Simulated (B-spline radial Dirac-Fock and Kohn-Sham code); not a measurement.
# Scattering functions of Cf⁷⁶⁺

System: Cf⁷⁶⁺ in the configuration 1s2 2s2 2p6 3s2 3p6 3d4.

Input file task.json (cfg lists n, l and occupation; rrms is the nuclear radius in fm):

```json
{"items": [{
  "Z": 98,
  "q": 76,
  "cfg": [[1, 0, 2], [2, 0, 2], [2, 1, 6], [3, 0, 2], [3, 1, 6], [3, 2, 4]],
  "A": 251,
  "rrms": 5.8435,
  "do": ["scatter"],
  "s": [0.0, 0.05, 0.1, 0.15, 0.2, 0.25, 0.3, 0.35, 0.4, 0.45, 0.5, 0.6, 0.7, 0.8, 0.9, 1.0, 1.1, 1.2, 1.4, 1.6, 1.8, 2.0, 2.5, 3.0, 3.5, 4.0, 5.0, 6.0],
  "pz": [0, 0.1, 0.15, 0.21, 0.31, 0.46, 0.67, 0.97, 1.4, 2.1, 3.0, 4.4, 6.5, 9.5, 14.0, 20.0, 30.0, 43.0, 63.0, 93.0, 140.0],
  "hv_scatter": [1000, 8047.8, 17479.3, 20000, 30000, 200000, 500000, 1000000]
}]}
```

Launch: `python xray_run.py task.json out`

The computed values come from a radial atomic solver: configuration-average Dirac-Fock orbitals. f₀ is the Fourier transform of the spherical electron density, S the Waller-Hartree incoherent function, and s = sin θ/λ.

```
s (Å⁻¹)      f₀       S
      0  22.000   0.000
   0.05  21.995   0.004
    0.1  21.982   0.018
   0.15  21.959   0.040
    0.2  21.927   0.071
   0.25  21.886   0.111
    0.3  21.836   0.159
   0.35  21.778   0.216
    0.4  21.710   0.281
   0.45  21.634   0.354
    0.5  21.550   0.435
    0.6  21.356   0.621
    0.7  21.130   0.836
    0.8  20.874   1.078
    0.9  20.589   1.345
      1  20.278   1.635
    1.1  19.942   1.944
    1.2  19.583   2.271
    1.4  18.808   2.968
    1.6  17.971   3.705
    1.8  17.091   4.463
      2  16.188   5.227
    2.5  13.935   7.081
      3  11.859   8.764
    3.5  10.093  10.229
      4   8.683  11.480
      5   6.809  13.445
      6   5.761  14.899
```

f₀ starts at the number of electrons, 22, and has fallen to half at s ≈ 3.24 Å⁻¹. The sum of ⟨r²⟩ over the electrons is 0.2480 bohr².
